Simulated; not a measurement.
The numbers below are computed, except where a source is named.
Task: Coulomb parameter of the 5d shell of neutral rhenium in the model configuration [Xe] 4f14 5d5.5 6s1.5, as a second difference U = [E(n + 0.5) + E(n - 0.5) - 2 E(n)] / (0.5)^2 with all orbitals relaxed. "Bare": the charge of the atom changes with n. "Screened": the 6s shell takes up the change at fixed total charge, which measures U(5d,5d) + U(6s,6s) - 2 U(5d,6s). Level of theory: Dirac Kohn-Sham, LDA (Slater exchange, Perdew-Wang correlation), spin-unpolarised, spherical densities, finite nucleus; open shells are shared between the two j in proportion to 2j + 1; Fermi nuclear charge, rms radius 5.3698 fm (a radial shooting solver on a logarithmic mesh with Libxc functionals). Estimate both.

Result: U(bare) = 8.216 eV, U(screened by 6s) = 0.734 eV. The step up makes a negative ion, whose loosely bound charge lowers the bare value.

Time and hardware: 5 timed runs behind this took 0.22 to 0.25 s of wall time each (median 0.23 s), on one thread (processor not recorded).
